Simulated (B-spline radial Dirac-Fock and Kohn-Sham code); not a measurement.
Level of theory: Dirac-Fock ΔSCF + Breit + QED; a radial finite-basis atomic code. Free neutral atoms.

Q: Order these X-ray lines by photon energy, lowest first.
A. Sm Kβ1
B. Dy Kβ2''
C. Rn Kα2
D. Ta Kα2
E. Tm Kβ2''
F. Pt Kβ1

A: A (45410.8 eV), B (53445.7 eV), D (56273.7 eV), E (59000.9 eV), F (75738.8 eV), C (81061.5 eV).

Values without a named source are computed, but for edge energies of neutral atoms, which are taken from tables.
